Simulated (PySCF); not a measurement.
## Which determinant of FrSe lies lowest?

Unrestricted PBE0; Fr cc-pVTZ-X2C, Se cc-pVTZ-DK; spin-free X2C with a Gaussian nucleus (PySCF 2.14). Outer shells of the fragments: Fr 7s1; Se 3d10 4s2 4p4.

Followed along the bond (rough minima from three points):

| 2Ms+1 | unpaired | ⟨S²⟩ at the start | R at minimum (Å) | Te (eV) |
| --- | --- | --- | --- | --- |
| 2 | π ↑ | 0.75 | 3.27 | 0.00 |
| 2 | σ ↑ | 0.75 | 3.06 | 0.16 |
| 4 | σ ↑, π ↑↑ | 3.75 | none in the scan | ≤ 2.52 |

Solutions found at the starting distance of 3.320 Å, counted from the lowest of them; the search is not exhaustive and high or unbound solutions are not listed, so other states can lie among these:

| 2Ms+1 | unpaired | term | E (eV) | ⟨S²⟩ | ⟨Lz²⟩ | μ (D) |
| --- | --- | --- | --- | --- | --- | --- |
| 2 | π ↑ | ²Π | 0.00 | 0.75 | 1.08 | -10.62 |
| 2 | σ ↑ | ²Σ⁺ | 0.25 | 0.75 | 0.07 | -11.60 |
| 4 | σ ↑, π ↑↑ | ⁴Σ⁻ | 2.70 | 3.75 | 0.07 | 1.09 |
| 2 | σ ↓, π ↑↑ | mixed | 2.73 | 1.75 | 0.07 | 1.61 |
| 4 | σ ↑↑, π ↑ | ⁴Π | 2.75 | 3.75 | 1.09 | 1.38 |
| 2 | σ ↑, π ↑↓ | mixed | 3.11 | 1.76 | 2.09 | 1.33 |
| 4 | π ↑↑↑ | ⁴Π | 3.94 | 3.75 | 1.08 | 1.62 |
| 4 | σ ↑, π ↑↑ | mixed | 4.04 | 3.75 | 2.09 | 2.85 |
| 4 | σ ↑, π ↑↑ | mixed | 4.08 | 3.75 | 2.08 | 4.25 |
| 4 | π ↑↑, δ ↑ | ⁴Δ | 4.22 | 3.75 | 4.07 | 0.77 |

A term symbol is given only where ⟨S²⟩ and ⟨Lz²⟩ are close to those of a pure state; real π, δ and φ orbitals otherwise mix terms. A positive dipole means Fr(−)Se(+).

Task: Compare the gap between the two lowest followed solutions at the starting distance with the gap between their minima.

Result: At PBE0 the second solution (doublet, unpaired electrons σ ↑) lies +0.25 eV from the first (doublet, unpaired electrons π ↑) at 3.320 Å and +0.16 eV at the minima; the two curves relax by different amounts, since their minima lie near 3.06 and 3.27 Å.

Spin–orbit coupling is left out, which matters for elements this heavy, above all for dissociation energies. Counting both spins, an empty level lies below a filled one in some of these solutions, because spin and occupation are held.

Cost: the PySCF run behind this (2 atoms in its input) took 3.7 min of wall time on 2 threads of Arm Neoverse V1. The host was shared with other jobs.
